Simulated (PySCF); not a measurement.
Species: C6H6NO (doublet state).
Geometry (GFN2-xTB, Å), atoms numbered from 1 in this order:
```xyz
14
C6H6NO angstrom
N     -1.6086   -1.3251    1.4812
C     -0.8878   -0.5584    0.7084
C     -1.3336    0.6730    0.1217
C     -0.4985    1.4077   -0.6785
C      0.7990    0.9790   -0.9394
C      1.2682   -0.2202   -0.3809
O      2.5433   -0.5845   -0.6716
C      0.4488   -0.9741    0.4236
H     -2.5486   -0.9677    1.6411
H     -2.3417    1.0054    0.3256
H     -0.8426    2.3334   -1.1165
H      1.4626    1.5508   -1.5676
H      2.7547   -1.4188   -0.2349
H      0.7841   -1.9008    0.8657
```

The hyperfine couplings belong to this conformer and change with its torsions.

As a line formula: `c1(cc(ccc1)O)[NH]` [radical].

Method: PySCF 2.14.0, UKS B3LYP, pcH-1 on C H N O, non-relativistic, mean-field spin-orbit, GIAO. The structure is a single GFN2-xTB conformer in the gas phase; no vibrational or solvent corrections. A GFN2-xTB geometry isn't a minimum of the functional, and hyperfine couplings can be far from their values at a DFT geometry. The SCF solution wasn't tested for stability. ⟨S²⟩ is 0.787 where a pure state has 0.75.

Match the computed a_iso(1H) values -37.2, -23.3, -19.9, -16.8, +7.8, +0.4 MHz with the sites H9; H10; H11; H12; H13; H14.

```json
{"site": "H9", "a_iso (MHz)": "-37.2", "ρ(0) (bohr⁻³)": "-0.0083", "position": "1 bond from N1", "distance from N1 (Å)": "1.02", "bound to": "N1", "spin population there": "+0.58", "largest |T| (MHz)": "36.7"}
{"site": "H10", "a_iso (MHz)": "-19.9", "ρ(0) (bohr⁻³)": "-0.0044", "position": "3 bonds from N1, on C3 of spin population +0.32", "distance from N1 (Å)": "2.70", "bound to": "C3", "spin population there": "+0.32", "largest |T| (MHz)": "11.3"}
{"site": "H11", "a_iso (MHz)": "+7.8", "ρ(0) (bohr⁻³)": "+0.0017", "position": "2 bonds from C5, on C4 of spin population -0.16", "distance from N1 (Å)": "4.55", "bound to": "C4", "spin population there": "-0.16", "largest |T| (MHz)": "3.9"}
{"site": "H12", "a_iso (MHz)": "-23.3", "ρ(0) (bohr⁻³)": "-0.0052", "position": "1 bond from C5", "distance from N1 (Å)": "5.20", "bound to": "C5", "spin population there": "+0.36", "largest |T| (MHz)": "14.4"}
{"site": "H13", "a_iso (MHz)": "+0.4", "ρ(0) (bohr⁻³)": "+0.0001", "position": "3 bonds from C5", "distance from N1 (Å)": "4.69", "bound to": "O7", "spin population there": "-0.01", "largest |T| (MHz)": "3.6"}
{"site": "H14", "a_iso (MHz)": "-16.8", "ρ(0) (bohr⁻³)": "-0.0038", "position": "3 bonds from N1, on C8 of spin population +0.27", "distance from N1 (Å)": "2.54", "bound to": "C8", "spin population there": "+0.27", "largest |T| (MHz)": "9.4"}
```

ρ(0) is the spin density at the nucleus and T the dipolar tensor. The Mulliken spin populations are largest on N1 (+0.58), C5 (+0.36), C3 (+0.32) and C8 (+0.27). Four atoms exceed +0.15. Main spin sites, with 60 % or more of the largest population: N1, C5; positions count bonds from the nearest.

The SMILES `[NH]c1cccc(O)c1` draws the unpaired electron on N1, whose computed spin population is only +0.58.

Timing: the PySCF run behind this (14 atoms in its input) took 59 s of wall time on one thread of Arm Neoverse V1, with a peak memory of 0.96 GiB. The host was shared with other jobs.
